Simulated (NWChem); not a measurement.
```csv
,SMILES,formula,geometry optimised at
A,C[O][MgH],CH4MgO,B3LYP/6-31G* (spherical d)
B,O=C1COC1,C3H4O2,PBE-D3(BJ)/def2-SVP
C,FB(Br)N,BNH2BrF,PBE0/def2-SVP
D,C[SiH](F)F,CH4F2Si,PBE0/def2-SVP
```

Problem. Rank by dipole moment, lowest first, as NWChem gives it at r2SCAN/6-31G*. Flexible species stand in one conformer each, which need not be the lowest.

Solution. A (0.50 D), B (0.79 D), D (2.16 D), C (3.14 D)
